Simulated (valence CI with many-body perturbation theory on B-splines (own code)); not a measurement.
## Bh75+: electric-dipole lines

Computed by valence CI with perturbative core correlation (CI+MBPT): four valence electrons over a frozen Dirac-Fock core [Ar] 3d10, a basis of 11 s, 11 p, 9 d, 7 f, 5 g, 2 h, 1 i functions for each j, with the one-electron correlation potential Σ1 (screened to all orders), the two-electron term Σ2, the three-electron term Σ3, Breit, model QED; selected single and double excitations, second order for the rest (own B-spline code, finite nucleus).

No measured spectrum was set against this ion. As an estimate, large intervals hold to a few tenths of a per cent, small ones and those within an open d or f shell to about a per cent.

Lines 1 to 50 of 268 in falling wavelength, among levels below 158.19 Ry, chosen from the strongest by gf and those to the six lowest levels. Wavelengths and rates use the calculated energies. Electric multipoles are in the length gauge, E1 and E2 with the static RPA response of the core. Weak lines are less certain than strong ones. Lines between different terms over intervals too small for the method are left out, as are lines whose strength nearly cancels. The highest levels of a list are the least certain.

Levels are named by their leading jj configuration (3d3/2^4 stands for four electrons in 3d with j = 3/2), which in mixed levels can hold well under half, so a name can repeat and another be missing. Letters in brackets count levels of one name in rising energy.

| λ vac (nm) | Upper | Lower | A (s⁻¹) | S (a.u.) |
| --- | --- | --- | --- | --- |
| 7.777 | (4s 4p1/2 4p3/2 4d3/2) J=3 [a] | (4s^2 4p3/2 4d3/2) J=2 | 1.30e+10 | 2.11e-02 |
| 7.229 | (4s 4p1/2^2 4d3/2) J=2 | (4s^2 4p1/2 4d3/2) J=1 | 3.03e+10 | 2.82e-02 |
| 7.203 | (4s 4p1/2 4p3/2 4d3/2) J=4 | (4s^2 4p3/2 4d3/2) J=3 | 3.41e+10 | 5.66e-02 |
| 7.090 | (4p1/2^2 4p3/2 4d3/2) J=3 | (4s 4p1/2 4p3/2 4d3/2) J=2 [d] | 2.19e+10 | 2.70e-02 |
| 6.908 | (4s 4p1/2 4p3/2 4d5/2) J=4 [b] | (4s^2 4p3/2 4d5/2) J=3 | 1.37e+10 | 2.01e-02 |
| 6.670 | (4s 4p1/2 4p3/2 4d3/2) J=2 [b] | (4s^2 4p3/2 4d3/2) J=2 | 3.50e+10 | 2.56e-02 |
| 6.656 | (4s 4p1/2 4p3/2 4d5/2) J=5 | (4s^2 4p3/2 4d5/2) J=4 | 4.61e+10 | 7.38e-02 |
| 6.566 | (4s 4p1/2^2 4p3/2) J=2 | (4s^2 4p1/2 4p3/2) J=2 | 4.03e+10 | 2.82e-02 |
| 6.545 | (4s 4p1/2 4p3/2^2) J=3 | (4s^2 4p3/2^2) J=2 | 4.97e+10 | 4.81e-02 |
| 6.535 | (4s 4p1/2 4p3/2 4d5/2) J=4 [c] | (4s^2 4p3/2 4d5/2) J=3 | 3.45e+10 | 4.28e-02 |
| 6.517 | (4s 4p1/2^2 4f5/2) J=3 | (4s^2 4p1/2 4f5/2) J=2 | 5.53e+10 | 5.29e-02 |
| 6.499 | (4s 4p1/2 4p3/2 4d3/2) J=3 [b] | (4s^2 4p3/2 4d3/2) J=2 | 2.38e+10 | 2.25e-02 |
| 6.492 | (4s 4p1/2^2 4d5/2) J=3 | (4s^2 4p1/2 4d5/2) J=3 | 4.06e+10 | 3.84e-02 |
| 6.472 | (4s 4p1/2 4p3/2 4d3/2) J=2 [c] | (4s^2 4p3/2 4d3/2) J=1 | 2.67e+10 | 1.79e-02 |
| 6.438 | (4p1/2^2 4p3/2 4d3/2) J=2 | (4s 4p1/2 4p3/2 4d3/2) J=3 [b] | 3.26e+10 | 2.15e-02 |
| 6.432 | (4s 4p1/2 4p3/2 4d3/2) J=1 [c] | (4s^2 4p3/2 4d3/2) J=1 | 5.62e+10 | 2.22e-02 |
| 6.416 | (4s 4p1/2^2 4d5/2) J=3 | (4s^2 4p1/2 4d5/2) J=2 | 5.56e+10 | 5.07e-02 |
| 6.415 | (4p1/2^2 4p3/2^2) J=2 | (4s 4p1/2 4p3/2^2) J=2 [b] | 3.73e+10 | 2.43e-02 |
| 6.412 | (4s 4p1/2 4p3/2 4d5/2) J=3 [b] | (4s^2 4p3/2 4d5/2) J=2 | 3.68e+10 | 3.35e-02 |
| 6.380 | (4s 4p1/2^2 4f7/2) J=4 | (4s^2 4p1/2 4f7/2) J=4 | 4.60e+10 | 5.30e-02 |
| 6.379 | (4s 4p1/2 4p3/2 4d3/2) J=3 [c] | (4s^2 4p3/2 4d3/2) J=3 | 6.08e+10 | 5.45e-02 |
| 6.358 | (4s 4p1/2^2 4f7/2) J=4 | (4s^2 4p1/2 4f7/2) J=3 | 8.04e+10 | 9.18e-02 |
| 6.342 | (4s 4p1/2^2 4p3/2) J=2 | (4s^2 4p1/2 4p3/2) J=1 | 4.47e+10 | 2.81e-02 |
| 6.336 | (4s 4p1/2 4p3/2 4d5/2) J=1 [c] | (4s^2 4p3/2 4d5/2) J=1 | 5.44e+10 | 2.05e-02 |
| 6.291 | (4p1/2^2 4p3/2 4d3/2) J=0 | (4s 4p1/2 4p3/2 4d3/2) J=1 [b] | 1.33e+11 | 1.63e-02 |
| 6.279 | (4p1/2^2 4p3/2 4d3/2) J=2 | (4s 4p1/2 4p3/2 4d3/2) J=2 [b] | 4.80e+10 | 2.93e-02 |
| 6.273 | (4s 4p1/2^2 4d3/2) J=1 | (4s^2 4p1/2 4d3/2) J=2 | 9.00e+10 | 3.29e-02 |
| 6.265 | (4p1/2^2 4p3/2 4d3/2) J=1 | (4s 4p1/2 4p3/2 4d3/2) J=1 [c] | 6.98e+10 | 2.54e-02 |
| 6.265 | (4s 4p1/2 4p3/2 4d5/2) J=2 [c] | (4s^2 4p3/2 4d5/2) J=1 | 5.74e+10 | 3.48e-02 |
| 6.260 | (4s 4p1/2^2 4f5/2) J=3 | (4s^2 4p1/2 4f5/2) J=3 | 3.63e+10 | 3.07e-02 |
| 6.251 | (4s 4p1/2^2 4f5/2) J=2 | (4s^2 4p1/2 4f5/2) J=3 | 8.79e+10 | 5.30e-02 |
| 6.228 | (4p1/2^2 4p3/2 4d3/2) J=3 | (4s 4p1/2 4p3/2 4d3/2) J=3 [c] | 7.45e+10 | 6.22e-02 |
| 6.228 | (4p1/2^2 4p3/2 4d3/2) J=1 | (4s 4p1/2 4p3/2 4d3/2) J=2 [c] | 5.77e+10 | 2.06e-02 |
| 6.213 | (4s 4p1/2 4p3/2 4d5/2) J=2 [b] | (4s^2 4p3/2 4d5/2) J=2 | 4.88e+10 | 2.89e-02 |
| 6.168 | (4s 4p1/2^2 4f7/2) J=3 | (4s^2 4p1/2 4f7/2) J=4 | 9.22e+10 | 7.47e-02 |
| 6.147 | (4s 4p1/2^2 4f7/2) J=3 | (4s^2 4p1/2 4f7/2) J=3 | 2.80e+10 | 2.25e-02 |
| 6.059 | (4s 4p1/2^2 4d5/2) J=2 | (4s^2 4p1/2 4d5/2) J=3 | 9.86e+10 | 5.42e-02 |
| 6.054 | (4s 4p1/2^2 4d3/2) J=2 | (4s^2 4p1/2 4d3/2) J=2 | 6.60e+10 | 3.61e-02 |
| 6.023 | (4s 4p1/2 4p3/2 4d5/2) J=3 [d] | (4s^2 4p3/2 4d5/2) J=3 | 5.77e+10 | 4.35e-02 |
| 5.993 | (4s 4p1/2^2 4d5/2) J=2 | (4s^2 4p1/2 4d5/2) J=2 | 2.73e+10 | 1.45e-02 |
| 5.973 | (4s 4p1/2 4p3/2 4d5/2) J=4 [b] | (4s^2 4p3/2 4d5/2) J=4 | 3.51e+10 | 3.33e-02 |
| 5.941 | (4s 4p1/2 4p3/2 4d5/2) J=2 [d] | (4s^2 4p3/2 4d5/2) J=3 | 7.61e+10 | 3.94e-02 |
| 5.936 | (4s 4p1/2 4p3/2^2) J=3 | (4s^2 4p1/2 4f5/2) J=3 | 1.94e+10 | 1.40e-02 |
| 5.890 | (4s 4p1/2 4p3/2^2) J=2 [b] | (4s^2 4p3/2^2) J=2 | 5.26e+10 | 2.65e-02 |
| 5.847 | (4s 4p1/2^2 4p3/2) J=1 | (4s^2 4p1/2 4p3/2) J=2 | 1.21e+11 | 3.58e-02 |
| 5.784 | (4p1/2^2 4p3/2^2) J=2 | (4s 4p1/2 4p3/2^2) J=3 | 9.22e+10 | 4.40e-02 |
| 5.778 | (4s 4p1/2 4p3/2 4d5/2) J=3 [c] | (4s^2 4p3/2 4d5/2) J=4 | 7.62e+10 | 5.08e-02 |
| 5.692 | (4s 4p1/2 4p3/2 4d5/2) J=4 [c] | (4s^2 4p3/2 4d5/2) J=4 | 3.18e+10 | 2.60e-02 |
| 5.681 | (4s 4p1/2 4p3/2 4d3/2) J=1 [d] | (4s^2 4p3/2 4d3/2) J=2 | 5.89e+10 | 1.60e-02 |
| 5.673 | (4s 4p1/2 4p3/2 4d3/2) J=2 [d] | (4s^2 4p3/2 4d3/2) J=3 | 8.47e+10 | 3.82e-02 |

The calculation behind this needed 5.2 min of wall time on one thread of Intel Xeon Platinum 8488C (Sapphire Rapids). The host was shared, so the time is rough.
